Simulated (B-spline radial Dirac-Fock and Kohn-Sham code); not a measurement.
Z = 104 (rutherfordium), transition energy 500 keV. Level of theory: a Dirac-Hartree-Slater potential of the neutral atom with a Latter tail (no hole, which puts coefficients of high multipoles low close above an edge), finite nucleus with surface currents; a radial B-spline solver. Subshells that would emit electrons below 1 keV are left out.

Question: A pure transition shows α(K) = 1.14, L1/L2 = 4.96 and L1/L3 = 24.9. What is its multipolarity?
A. M4
B. E1
C. M3
D. M2
E. E2
F. M1
G. E3
H. E4

Answer: D. For comparison, α(K), L1/L2, L1/L3 are E1 0.0154, 3.33, 8.75; E2 0.0449, 0.534, 2.85; E3 0.109, 0.332, 2.67; E4 0.231, 0.264, 2.44; M1 0.560, 5.71, 372; M3 1.90, 3.76, 5.16; M4 3.20, 3.01, 2.14.

Values without a named source are computed, but for edge energies of neutral atoms, which are taken from tables.
